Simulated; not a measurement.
A set of 12 reactions (hydrolysis), with CCSD(T)/CBS values in kJ/mol:

```json
{"reaction": "`[NH2][Ta]([OH])([OH])=[S]` + H₂O → `[OH][Ta]([OH])([OH])=[S]` + NH₃", "ΔE": "-45.6"}
{"reaction": "`C[O][Sn]([F])([F])[F]` + H₂O → `C[O][Sn]([OH])([F])[F]` + H–F", "ΔE": "18.3"}
{"reaction": "`B[SiH]([SiH3])O[SiH3]` + H₂O → `B[SiH](O)[SiH3]` + `O[SiH3]`", "ΔE": "23.0"}
{"reaction": "`[BH2][Zn][NH2]` + H₂O → `[BH2][Zn][OH]` + NH₃", "ΔE": "-30.7"}
{"reaction": "`[NH2][Al]([F])[Cl]` + H₂O → `[NH2][Al]([OH])[F]` + HCl", "ΔE": "32.8"}
{"reaction": "`[F][Cd][O][SiH3]` + H₂O → `[OH][Cd][O][SiH3]` + H–F", "ΔE": "25.9"}
{"reaction": "`[SiH3][SiH]1[CH2][AlH]1` + H₂O → `O[SiH]1[CH2][AlH]1` + SiH₄", "ΔE": "-64.2"}
{"reaction": "`CC[SiH2]PO` + H₂O → `OPO` + `CC[SiH3]`", "ΔE": "-23.5"}
{"reaction": "`[SiH3]C/C=C/Cl` + H₂O → `OC/C=C/Cl` + SiH₄", "ΔE": "85.1"}
{"reaction": "`[NH2][Ga]([Br])[Br]` + H₂O → `[OH][Ga]([Br])[Br]` + NH₃", "ΔE": "-7.0"}
{"reaction": "`[SiH3][SiH]1O[CH2][AlH]1` + H₂O → `O[SiH3]` + `[CH2]1O[SiH2][AlH]1`", "ΔE": "-76.1"}
{"reaction": "`[OH][W]([OH])([OH])([F])([Cl])[Cl]` + H₂O → `[OH][W]([OH])([OH])([OH])([F])[Cl]` + HCl", "ΔE": "-5.3"}
```

Computed with an electronic-structure code on PBE0-D4/def2-TZVP structures; ΔE is electronic, products minus reactants. CCSD(T)/CBS is the MP2 limit (def2-TZVPP, def2-QZVPP) plus CCSD(T) − MP2 in def2-TZVPP, frozen cores. This one scheme is used for every species. Double bonds are as drawn, so ΔE can hold a change between cis and trans. DFT in def2-TZVPP. B3LYP here is the variant with VWN-RPA as its local correlation; programs differ in this. Elements past krypton have def2 core potentials. For Br, Cd, Ga, Sn, Ta, W outer-core shells are correlated without core-valence functions, which leaves a few kJ/mol of doubt a bond. Scalar relativity is left out up to krypton. One conformer a species, not always the lowest.

Question: Give the mean, mean absolute and largest difference (level minus CCSD(T)/CBS, kJ/mol) for: r2SCAN-D4, ωB97X-V, ωB97M-V, PBE, r2SCAN, B3LYP, HF/def2-TZVPP, MP2/def2-TZVPP, CCSD/def2-TZVPP, CCSD(T)/def2-TZVPP, HF/def2-QZVPP, SCS-MP2/def2-QZVPP, MP2/CBS(def2), CCSD/CBS(def2). (An estimate is asked.)

Answer: Computed: 
| level | mean | mean absolute | largest |
| --- | --- | --- | --- |
| r2SCAN-D4 | -1.9 | 4.3 | -9.2 |
| ωB97X-V | -4.1 | 6.0 | -12.2 |
| ωB97M-V | -4.1 | 5.5 | -10.1 |
| PBE | -0.6 | 6.5 | 16.4 |
| r2SCAN | -2.7 | 4.9 | -9.7 |
| B3LYP | -6.9 | 9.0 | -17.3 |
| HF/def2-TZVPP | -10.3 | 14.7 | -32.0 |
| MP2/def2-TZVPP | -3.0 | 4.6 | -10.3 |
| CCSD/def2-TZVPP | -4.5 | 4.5 | -8.2 |
| CCSD(T)/def2-TZVPP | -3.5 | 3.5 | -6.5 |
| HF/def2-QZVPP | -10.1 | 15.2 | -33.2 |
| SCS-MP2/def2-QZVPP | -4.0 | 4.5 | -14.1 |
| MP2/CBS(def2) | 0.4 | 3.7 | 9.7 |
| CCSD/CBS(def2) | -1.1 | 1.9 | -4.4 |

The largest T1 diagnostic in the set is 0.022, for `[OH][W]([OH])([OH])([F])([Cl])[Cl]` (customary mark 0.02).

CCSD(T)/CBS is a level of theory with its own doubt, and the functionals carry their triple-zeta basis error, so these figures describe this set and don't rank the functionals.

Wall-clock times of runs on species here (2 to 14 atoms): CCSD(T)/def2-QZVPP single point (5 runs), 0.75 to 12 s each on 2 threads; r2SCAN-D4/def2-TZVPP single point (31 runs), 0.45 to 11 s each on 2 to 4 threads, plus one NVIDIA H100 GPU for 2 of the runs; B97M-V/def2-TZVPP single point (26 runs), 0.45 to 15 s each on 2 to 4 threads, plus one NVIDIA H100 GPU for 2 of the runs; wB97M-V/def2-TZVPP single point (31 runs), 0.55 to 26 s each on 2 to 4 threads, plus one NVIDIA H100 GPU for 2 of the runs; PBE0-D4/def2-TZVP relaxation (31 runs), 0.65 s to 1.9 min each on 2 to 4 threads, plus one NVIDIA H100 GPU for 4 of the runs; PBE0-D4/def2-TZVP vibrational analysis (26 runs), 0.8 s to 3.8 min each on 2 to 4 threads, plus one NVIDIA H100 GPU for 4 of the runs. They ran on various AMD EPYC, Arm Neoverse and Intel Xeon processors (where recorded). Some hosts and some GPUs were shared, and the program was a development build.
